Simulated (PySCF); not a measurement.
Hs¹⁰⁴⁺ (hassium, charge +104): Hartree-Fock from Schrödinger to Dirac-Coulomb-Breit

Occupied: 1s1/2, 2s1/2. Hartree-Fock calculated with PySCF 2.14 in an uncontracted even-tempered set (18 s from 40 bohr⁻², ratio 2.3; 16 p from 49 bohr⁻², ratio 2.3), Gaussian nucleus throughout. NR is non-relativistic, sf-X2C the spin-free one-electron X2C Hamiltonian, X2C adds the bare one-electron spin-orbit term, X2C-SNSO screens it by Boettger's factors, DC is four-component Dirac-Coulomb, and the Gaunt and Breit terms are added at first order (total energies over the DC spinors, levels after relaxing the spinors in that mean field). QED terms are absent. Levels marked empty are virtual spinors of this ion.

| level (eV) | NR | sf-X2C | X2C | X2C-SNSO |
| --- | --- | --- | --- | --- |
| 1s1/2 | -155681.4 | -190787.4 | -190787.4 | -190787.4 |
| 2s1/2 | -38071.9 | -49150.7 | -49150.7 | -49150.7 |
| 2p1/2 (empty) | -37454.4 | -40925.8 | -48373.0 | -48161.1 |
| 2p3/2 (empty) | -37454.4 | -40925.8 | -38756.3 | -38791.6 |
| 3s1/2 (empty) | -16599.7 | -20278.5 | -20278.5 | -20278.5 |

Task: Where do the four-component calculations put these levels?

Result: 1s1/2: DC -191199.6, DC+Gaunt -190550.8, DC+Breit -190559.8; 2s1/2: DC -49216.6, DC+Gaunt -49127.4, DC+Breit -49136.7; 2p1/2 (empty): DC -48265.3, DC+Gaunt -48108.7, DC+Breit -48124.3; 2p3/2 (empty): DC -38803.4, DC+Gaunt -38737.0, DC+Breit -38753.7; 3s1/2 (empty): DC -20296.3, DC+Gaunt -20272.5, DC+Breit -20276.3 (eV).

```tsv
Hamiltonian	E (hartree)	E − E(DC) (hartree)	CPU seconds
NR	-14408.6255	3499.1040	0.81
sf-X2C	-17889.9462	17.7833	0.53
X2C	-17889.9462	17.7833	0.52
X2C-SNSO	-17889.9462	17.7833	0.52
DC	-17907.7295	0.0000	14
DC+Gaunt	-17880.3433	27.3862	27
DC+Breit	-17881.0324	26.6971	170
```

Weight of the small component: 1s1/2 0.189, 2s1/2 0.0483, 2p1/2 0.0483, 2p3/2 0.0386, 3s1/2 0.0199.

Koopmans' value for the highest occupied level at DC+Breit: 49136.7 eV, against an ionisation energy of 49000 ± 600 eV (theoretical estimate listed by NIST; NIST Atomic Spectra Database, ionization energies); the former lacks relaxation, correlation, QED and recoil.

The whole ladder took 220 s of wall time on 1 thread of AMD EPYC 7R43 64-Core Processor (shared host), launched as `OMP_NUM_THREADS=1 python relrun2.py TASK.json OUT` (a driver that calls PySCF for each Hamiltonian).
